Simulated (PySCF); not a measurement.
# A computed series [M(H2O)]2+

Computed with PySCF 2.14.0, PBE0, def2-SVP on the ligands, density fitting, scalar-relativistic core potentials, no spin-orbit coupling, vacuum. Each member is relaxed from one template within its symmetry. Distances are means of the shortest metal–ligand contacts, charges and spins Mulliken's; removal energies are rigid, with the ligand's formal charge and no counterpoise, so too large; for an anion taken off a cation in vacuum most of it is the attraction of opposite charges, and multiply charged cations can part far more cheaply with an electron moved from ligand to metal. lcecp potentials hold a fixed number of 4f electrons in the core, out of states, spins and gaps.

```csv
metal,basis on the metal,point group,M–H2O (Å),charge on M (e),removal of one H2O (eV),"strongest infrared band, degenerate modes summed (cm⁻¹)",unstable modes (below −25 cm⁻¹)
La,lcecp-0-SVP with ECP47,C2v,2.537,1.80,2.22,568,0
Nd,lcecp-0-SVP with ECP50,C2v,2.475,1.78,2.34,571,0
Eu,lcecp-0-SVP with ECP53,C2v,2.425,1.78,2.43,577,0
Dy,lcecp-0-SVP with ECP56,C2v,2.386,1.77,2.51,578,0
Hg,def2-SVP with ECP60,Cs,2.098,1.57,4.40,3552,0
Ra,CRENBL with ECP78,C2v,2.674,1.84,1.97,554,0
```

Question: What does the calculation give for Yb, lcecp-0-SVP with ECP60?

Answer: point group: C2v, M–H2O (Å): 2.347, charge on M (e): 1.77, removal of one H2O (eV): 2.60, strongest infrared band, degenerate modes summed (cm⁻¹): 573, unstable modes (below −25 cm⁻¹): 0.
```xyz
4

Yb    0.0000    0.0000   -0.0959
O     0.0000    0.0000    2.2514
H     0.7673    0.0000    2.8562
H    -0.7673    0.0000    2.8562
```

From La to Yb the M–H2O distance shrinks by 0.19 Å, the lanthanide contraction, and the energy to remove one H2O rises by 0.39 eV.

Moved off a saddle point of the template and relaxed again: Hg. One start shape was tried for each, so a minimum needn't be the lowest isomer. Oxidation states forced by the potential, rare, strongly oxidising or of another configuration in reality: [La(H2O)]2+, [Nd(H2O)]2+, [Dy(H2O)]2+.

Run times: 28 timed runs behind this (inputs of 4 atoms) took 0.1 to 19 s of wall time each (median 4.2 s), on 2 threads of various AMD EPYC, Arm Neoverse and Intel Xeon processors. The hosts were shared, so the times are rough.
